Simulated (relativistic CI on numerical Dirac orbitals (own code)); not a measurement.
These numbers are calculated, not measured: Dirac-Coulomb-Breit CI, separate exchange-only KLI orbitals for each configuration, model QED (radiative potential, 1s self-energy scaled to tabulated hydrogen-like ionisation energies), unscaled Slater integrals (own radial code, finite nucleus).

Configurations in the expansion (outside the closed core [Kr] 4d10): 4f¹⁴5s²5p⁶5d⁹, 4f¹⁴5s²5p⁶5d⁸5f, 4f¹⁴5s²5p⁵5d¹⁰, 4f¹⁴5s²5p⁶5d⁸6s, 4f¹⁴5s²5p⁶5d⁸5g, 4f¹⁴5s5p⁶5d¹⁰, 4f¹⁴5s²5p⁶5d⁸6p, 4f¹⁴5s²5p⁵5d⁹5f, 4f¹⁴5s²5p⁶5d⁷5f6s, 4f¹⁴5s²5p⁶5d⁷6s6p, 4f¹⁴5s²5p⁶5d⁸6d, 4f¹⁴5s²5p⁵5d⁹5g, 4f¹⁴5s5p⁶5d⁹5f, 4f¹⁴5s²5p⁵5d⁹6s, 4f¹⁴5s²5p⁶5d⁸7s, 4f¹⁴5s²5p⁶5d⁸6f, 4f¹⁴5s²5p⁶5d⁸7p, 4f¹⁴5s²5p⁶5d⁷5f5g, 4f¹⁴5s²5p⁶5d⁸7f, 4f¹⁴5s²5p⁶5d⁸8p, 4f¹⁴5s²5p⁵5d⁹6d, 4f¹³5s²5p⁶5d¹⁰, 4f¹⁴5s²5p⁵5d⁹7s, 4f¹⁴5s5p⁶5d⁹6p, 4f¹⁴5s²5p⁶5d⁷6s², 4f¹⁴5s²5p⁶5d⁶5f6s², 4f¹⁴5s²5p⁶5d⁶5g6s², 4f¹⁴5s²5p⁶5d⁶6s²6p. Double excitations out of closed p, d and f shells are left out; levels of such configurations are missing from the list, as are those of other unlisted configurations, and high levels can miss mixing partners.

At this charge energies of transitions that change n are usually good to better than 1 %, and those within a shell (Δn = 0) to a few per cent.

Outline of the computed level scheme of Cm XX. Lowest level of each configuration: 4f¹⁴5s²5p⁶5d⁹ ²D5/2 at 0.000 eV; 4f¹⁴5s²5p⁶5d⁸6s ⁴F9/2 at 109.876 eV; 4f¹⁴5s²5p⁵5d¹⁰ ²P°3/2 at 120.761 eV; 4f¹⁴5s²5p⁶5d⁸5f ⁴F°5/2 at 123.905 eV.

Some strong electric-dipole decays among the lowest 45 levels: 4f¹⁴5s²5p⁶5d⁸5f ⁴G°7/2 → 4f¹⁴5s²5p⁶5d⁹ ²D5/2 (6.6e+10 s⁻¹); 4f¹⁴5s²5p⁶5d⁸5f ²P°3/2 → 4f¹⁴5s²5p⁶5d⁹ ²D5/2 (4.2e+10 s⁻¹); 4f¹⁴5s²5p⁶5d⁸5f ²F°5/2 → 4f¹⁴5s²5p⁶5d⁹ ²D5/2 (4.2e+10 s⁻¹); 4f¹⁴5s²5p⁶5d⁸5f ⁴G°5/2 → 4f¹⁴5s²5p⁶5d⁹ ²D5/2 (3.1e+10 s⁻¹); 4f¹⁴5s²5p⁶5d⁸5f ²P°3/2 → 4f¹⁴5s²5p⁶5d⁹ ²D5/2 (3.9e+09 s⁻¹); 4f¹⁴5s²5p⁶5d⁸5f ²D°3/2 → 4f¹⁴5s²5p⁶5d⁹ ²D5/2 (3.6e+09 s⁻¹); 4f¹⁴5s²5p⁶5d⁸5f ²F°5/2 → 4f¹⁴5s²5p⁶5d⁹ ²D5/2 (3.2e+09 s⁻¹).

LS names give the leading component of a level, which can be under half, so a name can repeat, a term be missing and a line seem to break the LS rules.

Time and hardware: the calculation behind this needed 15 s of wall time on one thread of Intel Xeon Platinum 8375C (Ice Lake). The host was shared with other jobs, which can slow a run.
